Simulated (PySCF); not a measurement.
Input for PySCF:
```python
from pyscf import gto, scf, dft

mol = gto.M(
    atom='''
C    -1.72969277   -0.04080963    0.91568295
C    -0.77626925   -0.14906699   -0.29952640
C    -1.17041749   -1.30441677   -1.18094652
O    -0.74828285    1.05022552   -0.97668833
B     0.21566696    1.87872518   -0.47685827
O     1.00655457    1.19963970    0.40562724
C     0.74172185   -0.15188344    0.37591368
C     0.92774225   -0.80958379    1.71752242
C     1.62917612   -0.83481442   -0.69343194
H    -2.71646651    0.18308109    0.50925777
H    -1.43809812    0.77572084    1.57122338
H    -1.76675386   -0.97679102    1.46323278
H    -2.21689995   -1.19119111   -1.47039829
H    -0.60259359   -1.32287425   -2.10774338
H    -1.07303042   -2.25008196   -0.65470317
H     0.34354091    2.99266504   -0.75959864
H     0.41999245   -0.26780681    2.51149026
H     1.98840654   -0.79926831    1.97561696
H     0.60280030   -1.84620237    1.69442261
H     1.48322898   -0.38257540   -1.67101161
H     2.66149540   -0.66194728   -0.38771189
H     1.43630502   -1.90182591   -0.73258185
''',
    basis='6-31g',
    charge=1,
    spin=1,
    verbose=4,
)

mf = dft.UKS(mol)
mf.xc = 'm062x'
mf.kernel()
```

### Question
Predict the nuclear repulsion energy from M062X/6-31G run with PySCF.

### Answer
503.5524 Eh

### Question
Give the total energy at the level M062X/6-31G.

### Answer
-411.2018 Eh

### Question
What Mulliken (on the basis functions themselves) charges in atom order does M062X/6-31G give?

### Answer
C1 -0.40, C2 0.07, C3 -0.43, O4 -0.45, B5 0.63, O6 -0.45, C7 0.07, C8 -0.43, C9 -0.40, H10 0.25, H11 0.21, H12 0.22, H13 0.24, H14 0.22, H15 0.20, H16 0.09, H17 0.22, H18 0.24, H19 0.20, H20 0.21, H21 0.25, H22 0.22

These values belong to the state on which the SCF converged, which isn't shown to be the lowest.
